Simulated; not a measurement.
Saddle point of CH6GaNO, singlet (CH₆GaNO ([CH3][O][GaH][NH2]) → CH₃GaO ([CH2]1[O][GaH]1) + NH₃ (still joined by a long Ga–N bond); bonds formed: Ga1–C4, N2–H5; bonds broken: C4–H5; bonds weakened to dative contacts: Ga1–N2), PBE0-D4/def2-TZVP structure:

```xyz
10
angstrom
Ga -0.0865 0.3150 1.1262
N 1.3445 -0.5114 0.0272
O -1.5486 -0.5112 0.4676
C -1.1213 0.2365 -0.7070
H 0.3971 -0.0420 -0.6895
H 0.1843 1.2980 2.2802
H 1.5191 -1.5069 0.0841
H 2.2143 -0.0134 -0.1046
H -1.7320 1.1284 -0.8788
H -1.1708 -0.3929 -1.6053
```

Energies are electronic, without zero-point energy. Barriers and step energies count from the start structure reached by relaxing down the imaginary mode; all methods use the PBE0-D4 structures, on which another method's saddle can fall below an end. Program: an electronic-structure code. Basis: def2-TZVPP, with def2-QZVPP for the basis limit. Cores are frozen in the correlated methods. Filled d shells of the heavier atoms are correlated. The def2 sets are not built for correlating such inner shells, so the correlated values are less sure here. B3LYP uses VWN-RPA correlation. Extrapolation: Hartree–Fock as exp(−7.88 √X), correlation as X^−2.97.

```tsv
method	barrier (eV)	step energy (eV)
SPW92	?	1.217
PBE-D4	2.467	1.297
BLYP-D4	2.717	1.439
r2SCAN-D4	2.644	1.401
B97M-V	2.791	1.445
PBE0-D4	?	1.453
B3LYP-D4	2.883	1.556
r2SCAN0-D4	2.805	1.517
BHLYP-D4	3.161	1.742
CAM-B3LYP-D4	2.965	1.646
wB97X-V	2.905	1.605
wB97M-V	2.836	1.527
B2PLYP	2.901	1.565
PBE-QIDH	2.833	1.548
RPA on PBE	2.801	1.461
HF	?	2.070
MP2	2.812	1.521
CCSD	3.010	1.614
CCSD(T)	2.860	1.513
```

Q: Fill in the withheld barriers. (Judge from chemistry; the value comes from the calculation.)

A: Computed: SPW92 2.239; PBE0-D4 2.693; HF 3.692 eV. Each is the energy of the saddle less that of the start structure, by the same method.

For comparison, the barrier by CCSD(T) at an estimated basis limit (MP2 extrapolated from triple and quadruple zeta, plus CCSD(T) − MP2 in triple zeta) is 2.862 eV.

No T1 diagnostic of these runs exceeds 0.017.

Labels in which every atom is bracketed show which atoms are joined, not bond orders.

For scale, one of the runs: CCSD(T)/def2-TZVPP, 225 basis functions, launched by `dft run in.yaml --threads 4 --pin off --events-out ev --progress --plain --max-ram 9574MiB`. Time: 2.4 min of wall clock on 4 CPU threads of an Arm Neoverse V1; the host was shared. Peak host memory: 3.8 GiB.
